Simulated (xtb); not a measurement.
C₄H₁₀BO₂, charge +1, singlet, geometry from GFN2-xTB of the parent state (a state made from the parent by changing its charge); xtb 6.7.1 with GFN0-xTB.

Input for xtb:
```
$ xtb mol.xyz --gfn 0 --chrg 1 --uhf 0 --json

# file mol.xyz
17

C      3.04296540     0.20887292    -0.76806402
C      2.32488146    -0.74345155     0.18354317
O      1.10318008    -0.22089806     0.63819686
B     -0.00591694    -0.03338243    -0.12408830
O     -1.04715054     0.53700799     0.53683855
C     -2.31650449     0.79071310    -0.00786379
C     -3.09326222    -0.49263975    -0.28674651
H      2.43096631     0.37610065    -1.65201674
H      3.21355285     1.16465728    -0.27929264
H      3.99829720    -0.21333328    -1.06775435
H      2.93689489    -0.91344580     1.07635483
H      2.16129589    -1.70981034    -0.31493109
H     -2.85075642     1.39942565     0.73011658
H     -2.22091732     1.37343548    -0.93543259
H     -2.55830446    -1.09452267    -1.01848251
H     -3.19693515    -1.07090277     0.62779440
H     -4.08122629    -0.25453973    -0.67141078
```

The log (banner, timings and long lists left out):

```
   ID    Z sym.   atoms
    1    6 C      1, 2, 6, 7
    2    8 O      3, 5
    3    5 B      4
    4    1 H      8-17

           -------------------------------------------------
          |                Calculation Setup                |
           -------------------------------------------------

           -------------------------------------------------
          |                 G F N 0 - x T B                 |
           -------------------------------------------------

          ...................................................
          :                      SETUP                      :
          :.................................................:
          :  # basis functions                  48          :
          :  # atomic orbitals                  48          :
          :  # shells                           34          :
          :  # electrons                        40          :
          :  electronic temp.          300.0000000     K    :
          :  accuracy                    1.0000000          :
          :  -> integral cutoff          0.2500000E+02      :
          :  -> integral neglect         0.1000000E-07      :
          ...................................................

         :::::::::::::::::::::::::::::::::::::::::::::::::::::
         ::                     SUMMARY                     ::
         :::::::::::::::::::::::::::::::::::::::::::::::::::::
         :: total energy             -20.253790412670 Eh    ::
         :: gradient norm              0.137589970377 Eh/a0 ::
         :: HOMO-LUMO gap              3.384957734654 eV    ::
         ::.................................................::
         :: H0 energy                -21.761319671966 Eh    ::
         :: repulsion energy           0.258233452798 Eh    ::
         :: electrostat energy         1.299121400342 Eh    ::
         :: -> Gsolv                   0.000000000000 Eh    ::
         ::    -> Gsasa                0.000000000000 Eh    ::
         ::    -> Gshift               0.000000000000 Eh    ::
         :: dispersion energy         -0.003825552590 Eh    ::
         :: short-range corr.         -0.046000041255 Eh    ::
         :: add. restraining           0.000000000000 Eh    ::
         :: total charge               1.000000000000 e     ::
         :::::::::::::::::::::::::::::::::::::::::::::::::::::

           -------------------------------------------------
          |                Property Printout                |
[...]
    12   1 H        0.923     0.129     1.545     1.944
    13   1 H        0.924     0.156     1.349     1.816
    14   1 H        0.923     0.129     1.545     1.944
    15   1 H        0.925     0.221     0.997     1.561
    16   1 H        0.925     0.244     0.901     1.484
    17   1 H        0.925     0.227     0.972     1.542

 Mol. C6AA /au·bohr⁶  :       2188.717301
 Mol. C8AA /au·bohr⁸  :      52995.511224
 Mol. α(0) /au        :         72.194113

Wiberg/Mayer (AO) data.
largest (>0.10) Wiberg bond orders for each atom

 ---------------------------------------------------------------------------
     #   Z sym  total        # sym  WBO       # sym  WBO       # sym  WBO
 ---------------------------------------------------------------------------
     1   6 C    3.979 --     2 C    1.015     9 H    0.981    10 H    0.981
                             8 H    0.980
     2   6 C    3.946 --     1 C    1.015    12 H    0.973    11 H    0.973
                             3 O    0.965
     3   8 O    2.458 --     4 B    1.357     2 C    0.965
     4   5 B    2.805 --     5 O    1.357     3 O    1.357
     5   8 O    2.458 --     4 B    1.357     6 C    0.965
     6   6 C    3.946 --     7 C    1.015    14 H    0.973    13 H    0.973
                             5 O    0.965
     7   6 C    3.979 --     6 C    1.015    16 H    0.981    17 H    0.981
                            15 H    0.980
     8   1 H    0.986 --     1 C    0.980
     9   1 H    0.987 --     1 C    0.981
    10   1 H    0.981 --     1 C    0.981
    11   1 H    1.002 --     2 C    0.973
    12   1 H    0.992 --     2 C    0.973
    13   1 H    1.002 --     6 C    0.973
    14   1 H    0.992 --     6 C    0.973
    15   1 H    0.986 --     7 C    0.980
    16   1 H    0.987 --     7 C    0.981
    17   1 H    0.981 --     7 C    0.981
 ---------------------------------------------------------------------------

Topologies differ in total number of bonds
Writing topology from bond orders to xtbtopo.mol

 dipole moment from electron density (au)
     X       Y       Z
  -0.0474  -0.2675  -0.9943  total (Debye):    2.620

           -------------------------------------------------
          | TOTAL ENERGY              -20.253790412670 Eh   |
          | GRADIENT NORM               0.137589970377 Eh/α |
          | HOMO-LUMO GAP               3.384957734654 eV   |
           -------------------------------------------------

normal termination of xtb
```
